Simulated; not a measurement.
A set of 12 reactions (substitution), with CCSD(T)/CBS values in kJ/mol:

| reaction | ΔE |
| --- | --- |
| `CC(F)CO` + NH₃ → `NC(F)CO` + CH₄ | -3.0 |
| `O[CH2][In]([OH])[Cl]` + `NBO` → `OBNCO` + `[OH][InH][Cl]` | 18.6 |
| `FC[SiH2][SeH]` + H₂S → `SC[SiH2][SeH]` + H–F | -62.3 |
| `FC(F)[O][GaH2]` + `CC(O)F` → `CC(F)OC(F)F` + `[OH][GaH2]` | 13.3 |
| `CC(C)[O][GaH2]` + `B1CN[SiH2]1` → `CN1CB[SiH2]1` + `CC[O][GaH2]` | 42.8 |
| `C[SiH2][CH2][GaH2]` + `BN` → `BN[CH2][GaH2]` + `C[SiH3]` | 100.4 |
| `C[CH](O)[GeH3]` + `[CH3][In]([NH2])[Cl]` → `C[NH][In]([CH3])[Cl]` + `O[CH2][GeH3]` | 55.3 |
| `FCC(F)C(F)(F)OC(F)F` + `OC(F)F` → `FCC(F)OC(F)F` + `FC(F)OC(F)F` | 31.8 |
| `CCCC=O` + `[OH][GeH2][SH]` → `C[O][GeH2][SH]` + `CCC=O` | 57.7 |
| `Cc1cccc2cccc(C)c12` + `[OH][Ge]([OH])([Cl])[Cl]` → `C[O][Ge]([OH])([Cl])[Cl]` + `Cc1cccc2ccccc12` | 37.9 |
| `S[CH]([GaH2])[SeH]` + H–F → `FC(S)[SeH]` + `[GaH3]` | 112.2 |
| `COC(=O)[SiH3]` + CH₃NH₂ → `CNC(=O)[SiH3]` + CH₃OH | -7.7 |

Calculated with an electronic-structure code (gas phase, PBE0-D4/def2-TZVP geometries, no zero-point term in ΔE). CCSD(T)/CBS adds triple-zeta CCSD(T) − MP2 to the extrapolated MP2 energy (def2 sets, frozen cores). This one scheme is used for every species. DFT in def2-TZVPP. B3LYP here is the variant with VWN-RPA as its local correlation; programs differ in this. Elements past krypton have def2 core potentials. For Ga, Ge, In, Se outer-core shells are correlated without core-valence functions, which leaves a few kJ/mol of doubt a bond. Scalar relativity is left out up to krypton. Each species was taken in one conformer, which may not be the lowest. Close contacts that the SMILES don't draw, and that count in the energies: Ga···F 2.23 Å in `FC(F)[O][GaH2]`; Ga···S 2.61 Å in `S[CH]([GaH2])[SeH]`.

**Question.** Give the mean, mean absolute and largest difference (level minus CCSD(T)/CBS, kJ/mol) for: PBE-D4, B3LYP-D4, ωB97X-V, ωB97M-V, B2PLYP, PBE, PBE0, B3LYP, MP2/def2-TZVPP, SCS-MP2/def2-TZVPP, CCSD/def2-TZVPP, HF/def2-QZVPP, HF/CBS(def2), CCSD/CBS(def2). (Estimate.)

**Answer.** The calculation gave: 
```tsv
level	mean	mean absolute	largest
PBE-D4	-3.7	7.2	-18.3
B3LYP-D4	-5.2	8.4	-26.2
ωB97X-V	-4.6	8.2	-32.4
ωB97M-V	-2.4	5.7	-26.0
B2PLYP	-4.2	7.2	-23.8
PBE	-4.8	9.3	-26.6
PBE0	-4.4	7.0	-22.9
B3LYP	-6.9	11.8	-39.9
MP2/def2-TZVPP	1.0	3.2	-8.5
SCS-MP2/def2-TZVPP	-2.1	3.3	-8.5
CCSD/def2-TZVPP	-2.4	4.6	-14.1
HF/def2-QZVPP	-10.5	16.8	-54.6
HF/CBS(def2)	-10.5	16.8	-54.8
CCSD/CBS(def2)	-1.0	1.8	-6.0
```

The largest T1 diagnostic in the set is 0.016, for `COC(=O)[SiH3]` (customary mark 0.02).

CCSD(T)/CBS is a level of theory with its own doubt, and the functionals carry their triple-zeta basis error, so these figures describe this set and don't rank the functionals.

Wall-clock times of runs on species here (2 to 24 atoms): PBE-D4/def2-TZVPP single point (47 runs), 0.2 to 14 s each on 2 to 5 threads, plus one NVIDIA H100 GPU for 6 of the runs; wB97X-V/def2-TZVPP single point (47 runs), 0.4 to 24 s each on 2 to 5 threads, plus one NVIDIA H100 GPU for 6 of the runs; MP2/def2-QZVPP single point (36 runs), 3.1 s to 1.7 min each on 2 to 5 threads, plus one NVIDIA H100 GPU for 7 of the runs; PBE0-D4/def2-TZVP vibrational analysis (39 runs), 1.2 s to 12 min each on 2 to 5 threads, plus one NVIDIA H100 GPU for one of the runs. They ran on various AMD EPYC, Arm Neoverse and Intel Xeon processors (where recorded). Some hosts and some GPUs were shared, so the times are rough. The program was a development build.
